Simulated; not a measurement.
Reaction (cleavage of the Al–B bond): `C[BH][Al]([CH3])[F]` + `[OH][GeH3]` → `[CH3][Al]([F])[O][GeH3]` + `BC`

Program: an electronic-structure code. Geometries: PBE0-D4/def2-TZVP. ΔE: electronic, gas phase. CBS: MP2 limit from def2 TZ/QZ plus the TZ coupled-cluster correction, frozen cores. This one scheme is used for every species. DFT in def2-TZVPP. For Ge outer-core shells are correlated without core-valence functions, which leaves a few kJ/mol of doubt a bond. Scalar relativity is left out up to krypton. Each species was taken in one conformer, which may not be the lowest.

`C[BH][Al]([CH3])[F]`:

Cartesian coordinates in Å:
```
C -0.404 2.201 0.566
B -0.117 0.768 1.102
Al -0.456 -1.059 0.052
C 0.737 -1.992 -1.175
F -1.925 -1.794 0.321
H -0.633 2.937 1.342
H -1.112 2.296 -0.258
H 0.582 2.506 0.166
H 0.418 0.716 2.181
H 0.899 -3.025 -0.852
H 0.296 -2.044 -2.176
H 1.715 -1.511 -1.268
```

`[OH][GeH3]`:

Z-matrix (Å, degrees):
```
Ge
O 1 1.783
H 1 1.531 2 104.3
H 1 1.541 2 109.9 3 119.6
H 1 1.541 2 109.9 3 -119.6
H 2 0.959 1 112.7 3 180.0
```

`[CH3][Al]([F])[O][GeH3]`:

Cartesian coordinates in Å:
```
C -2.243 -0.905 0.424
Al -0.647 0.167 0.606
F -0.560 1.289 1.818
O 0.672 0.016 -0.418
Ge 2.294 0.586 -0.818
H -2.172 -1.596 -0.418
H -2.425 -1.487 1.332
H -3.122 -0.271 0.275
H 2.201 2.048 -1.285
H 2.816 -0.316 -1.947
H 3.186 0.470 0.431
```

`BC`:

Z-matrix (Å, degrees):
```
C
B 1 1.548
H 1 1.091 2 115.2
H 1 1.105 2 103.3 3 -114.8
H 1 1.091 2 115.2 3 130.4
H 2 1.199 1 120.9 3 -157.0
H 2 1.199 1 120.9 3 26.7
```

```csv
level,ΔE (kJ/mol)
PBE0-D4,-179.0
ωB97X-V,-190.4
HF/def2-TZVPP,-212.4
MP2/CBS(def2),-202.7
```

(1) What does CCSD(T)/CBS give? (Estimate.)

Largest T1 diagnostic among the species: 0.012.

## Answers

(1) The calculation gave: -193.4 kJ/mol. The listed levels differ from it by 14.4, 3.0, -19.0, -9.3 kJ/mol.

From PBE to PBE0 (25 % exact exchange), in def2-TZVPP and without D4, ΔE moves by −8.0 kJ/mol. In def2-TZVPP, CCSD(T) changes the Hartree–Fock value by +16.9 kJ/mol (the triples alone add +2.1 kJ/mol) and MP2 changes it by +7.6 kJ/mol.

CCSD(T)/CBS has its own doubt, a few kJ/mol and more with outer-core shells, so smaller differences from it don't rank the levels.

Wall-clock times of runs on species here (6 to 12 atoms): PBE0-D4/def2-TZVPP single point (4 runs), 0.4 to 4.5 s each; wB97X-V/def2-TZVPP single point (4 runs), 1 to 11 s each; PBE0-D4/def2-TZVP vibrational analysis (3 runs), 11 s to 2.5 min each; PBE0-D4/def2-TZVP relaxation (4 runs), 2.2 s to 2.4 min each; CCSD(T)/def2-TZVPP single point (4 runs), 2.5 s to 6 min each. They ran on 2 to 4 threads of various AMD EPYC, Arm Neoverse and Intel Xeon processors (where recorded). Some hosts were shared, so the times are rough. The program was a development build.
